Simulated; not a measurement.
Values are calculated unless marked as measured or tabulated.
All-electron atom: the nickel ion Ni2+ in [Ar] 3d(up 4.5, down 3.5) (fractional occupations, a model configuration).

Code: a radial shooting solver on a logarithmic mesh with Libxc functionals. Model: scalar-relativistic Kohn-Sham, LDA (Slater exchange, Perdew-Wang correlation), spin-polarised, spherical densities, point nucleus.

Energy parts (hartree):
| part | energy |
|---|---|
| total | -1517.06771 |
| kinetic | 1537.50664 |
| electron-nucleus | -3625.14805 |
| Hartree | 630.85654 |
| exchange-correlation | -60.28284 |

Orbitals (lengths in bohr, moments of r in powers of bohr; r(max) is where P^2 peaks; r(90%) holds 90 % of the orbital's charge):
| orbital | occ. | eigenvalue (hartree) | <r^4> | r(90%) | r(max) |
|---|---|---|---|---|---|
| 1s up | 1 | -301.8970 | 0.00004005 | 0.0968 | 0.03546 |
| 1s down | 1 | -301.8967 | 0.00004005 | 0.0968 | 0.03546 |
| 2s up | 1 | -36.73219 | 0.008801 | 0.380 | 0.2049 |
| 2s down | 1 | -36.71045 | 0.008788 | 0.380 | 0.2049 |
| 2p up | 3 | -31.74534 | 0.006594 | 0.353 | 0.1648 |
| 2p down | 3 | -31.72861 | 0.006581 | 0.353 | 0.1648 |
| 3s up | 1 | -4.80670 | 0.6598 | 1.11 | 0.6402 |
| 3s down | 1 | -4.76623 | 0.6635 | 1.11 | 0.6404 |
| 3p up | 3 | -3.36479 | 0.9094 | 1.20 | 0.6469 |
| 3p down | 3 | -3.32536 | 0.9181 | 1.21 | 0.6473 |
| 3d up | 4.5 | -1.07205 | 3.735 | 1.67 | 0.6264 |
| 3d down | 3.5 | -1.03617 | 3.977 | 1.69 | 0.6284 |

The highest occupied level is 3d down at -28.196 eV. Summed over all electrons, <r^2> = 15.88 bohr^2, which gives a Langevin (diamagnetic) susceptibility term of -12.6 x 10^-6 cm^3/mol.

Cost: the run behind this needed 0.16 s (wall time) on one thread (processor not recorded).
